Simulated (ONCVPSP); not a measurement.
## Te (Z = 52): ONCV pseudisation with PBE, scalar-relativistic reference atom.

ONCVPSP 4.0.1 was run on this input:

```
# ATOM AND REFERENCE CONFIGURATION
# atsym  z   nc   nv     iexc    psfile
  Te 52.00    7    4        4      upf
#
#   n    l    f
    1    0    2.00
    2    0    2.00
    2    1    6.00
    3    0    2.00
    3    1    6.00
    3    2   10.00
    4    0    2.00
    4    1    6.00
    4    2   10.00
    5    0    2.00
    5    1    4.00
#
# PSEUDOPOTENTIAL AND OPTIMIZATION
# lmax
    2
#
#   l,   rc,      ep,       ncon, nbas, qcut
    0    1.60    0.00    5    8    3.40
    1    1.25    0.00    4    7    9.90
    2    0.90    0.00    3    5    9.40
#
# LOCAL POTENTIAL
# lloc, lpopt,  rc(5),   dvloc0
    4    5    0.65   -1.00
#
# VANDERBILT-KLEINMAN-BYLANDER PROJECTORs
# l, nproj, debl
    0    1    3.00
    1    2    1.10
    2    2    3.30
#
# MODEL CORE CHARGE
# icmod, fcfact, rcfact
    3    5.50    1.00
#
# LOG DERIVATIVE ANALYSIS
# epsh1, epsh2, depsh
   -6.00    5.00    0.04
#
# OUTPUT GRID
# rlmax, drl
    6.00    0.01
#
# TEST CONFIGURATIONS
# ncnf
    4
# nvcnf
#   n    l    f
    4
    4    1    6.00
    4    2   10.00
    5    0    2.00
    5    1    3.00
#
    4
    4    1    6.00
    4    2   10.00
    5    0    2.00
    5    1    2.00
#
    4
    4    1    6.00
    4    2   10.00
    5    0    2.00
    5    1    1.00
#
    4
    4    1    6.00
    4    2    9.00
    5    0    2.00
    5    1    5.00
#
```

Command:

```bash
oncvpsp.x < Te.dat > Te.out
```

Resulting log (shortened: citation, most of the input echo, consistency checks and plot data are left out):

```
ONCVPSP  (Optimized Norm-Conservinng Vanderbilt PSeudopotential)
scalar-relativistic version 4.0.1

test_data: must have ncon+3 <= nbas <= ncon+5, l=   2
 for nproj=2
ERROR: test_data found   1 ERROR; stopping
```

The run stopped because the input breaks a rule of the program on the basis size: nbas must lie between ncon + 3 and ncon + 5.

The run took about 0.01 s on one core of a shared server CPU.
